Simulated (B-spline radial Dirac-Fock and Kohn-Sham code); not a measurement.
Photoabsorption cross section of Db⁵⁺ by shell

System: dubnium as Db⁵⁺, [Rn] 5f14 (predicted ground configuration).

Model: Dirac-Hartree-Slater photoionisation with all multipoles and Dirac-Fock thresholds. Program: a radial B-spline solver.

Computed thresholds (eV): K 160787.5, L1 31947.9, L2 30929.4, L3 23453.7, M1 8518.7, M2 8050.0, M3 6256.4, M4 5543.1, M5 5216.2, N1 2418.1, N2 2196.9, N3 1695.7, N4 1352.3, N5 1266.1, N6 813.2, N7 789.2, O1 635.6, O2 540.2, O3 407.2, O4 266.8, O5 247.1, O6 85.75, O7 82.49, P1 148.7, P2 115.3, P3 89.94.

```tsv
photon energy (eV)	total (b)	K (%)	L (%)	M (%)	N (%)	O (%)	P (%)
376	697100	–	–	–	–	86.5	13.5
418	988600	–	–	–	–	91.9	8.1
436	1.002e+06	–	–	–	–	92.5	7.5
506	1.026e+06	–	–	–	–	94.1	5.9
714	941800	–	–	–	–	96.1	3.9
1110	3.091e+06	–	–	–	81.9	17.5	0.6
1210	2.604e+06	–	–	–	81.1	18.2	0.7
1480	2.165e+06	–	–	–	83.6	15.8	0.6
1580	1.904e+06	–	–	–	83.4	16.0	0.6
3600	349300	–	–	–	82.1	16.9	1.0
3850	298800	–	–	–	81.9	17.1	1.0
4350	224400	–	–	–	81.5	17.4	1.1
6780	271300	–	–	71.3	23.0	5.3	0.4
9700	121000	–	–	73.4	21.1	5.1	0.5
19200	21670	–	–	73.2	20.8	5.3	0.7
20700	17880	–	–	73.2	20.8	5.3	0.7
41600	11130	–	73.4	19.4	5.5	1.5	0.2
54200	5677	–	73.9	19.0	5.4	1.5	0.2
62600	3920	–	74.1	18.9	5.3	1.4	0.2
77900	2223	–	74.3	18.7	5.3	1.4	0.3
```

Run: 5.8 s of CPU time on 1 thread of Neoverse-V1 (shared host), peak memory 0.47 GiB.
